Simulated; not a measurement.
Reactions of AlBClH$_{3}$ (`[AlH2][BH]Cl`).

Program: an electronic-structure code. Geometries: PBE0-D4/def2-TZVP. ΔE: electronic, gas phase. CCSD(T)/CBS adds triple-zeta CCSD(T) − MP2 to the extrapolated MP2 energy (def2 sets, frozen cores). This one scheme is used for every species. DFT in def2-TZVPP. For Ge, Se outer-core shells are correlated without core-valence functions, which leaves a few kJ/mol of doubt a bond. Scalar relativity is left out up to krypton. Each species was taken in one conformer, which may not be the lowest. Close contacts that the SMILES don't draw, and that count in the energies: S···Al 2.54 Å in `[AlH2][O]CS`.

```csv
reaction,PBE0-D4 (kJ/mol),MP2/CBS(def2) (kJ/mol)
`[AlH2][BH]Cl` + `CS[SiH3]` → `CS[SiH2]BCl` + `[AlH3]`,-11,-13
`[AlH2][BH]Cl` + `C=C[SiH2]S` → `C=C[SiH2][S][AlH2]` + `BCl`,-154,-171
`[AlH2][BH]Cl` + `O[SiH2][SiH3]` → `[SiH3][SiH2]OBCl` + `[AlH3]`,-166,-177
`[AlH2][BH]Cl` + `BC` → `BCBCl` + `[AlH3]`,-50,-59
`[AlH2][BH]Cl` + `C1CO1` → `ClBC1CO1` + `[AlH3]`,-40,-50
`[AlH2][BH]Cl` + `NC[SiH2]N` → `NC[SiH2][NH][AlH2]` + `BCl`,-125,-146
`[AlH2][BH]Cl` + silanol → `[AlH2][BH]O[SiH3]` + HCl,-29,-28
`[AlH2][BH]Cl` + `[CH3][GeH3]` → `[CH3][GeH2][BH][AlH2]` + HCl,94,99
`[AlH2][BH]Cl` + `OCS` → `[AlH2][O]CS` + `BCl`,-192,-207
`[AlH2][BH]Cl` + `C[SeH]` → `C[Se][BH][AlH2]` + HCl,-20,-22
```

Problem. Give the CCSD(T)/CBS values in the same order. (Estimate.)

Solution. The program gave: -10, -158, -170, -51, -41, -137, -31, 93, -195, -20 kJ/mol.

Largest T1 diagnostic: 0.014, for `C[Se][BH][AlH2]`.

Wall times of runs on species here (2 to 14 atoms): PBE0-D4/def2-TZVPP single point (24 runs), 0.2 to 4.7 s each; PBE0-D4/def2-TZVP vibrational analysis (17 runs), 1.5 s to 3.9 min each. They ran on 2 to 4 threads of various AMD EPYC, Arm Neoverse and Intel Xeon processors (where recorded). Some hosts were shared, so the times are rough. The program was a development build.
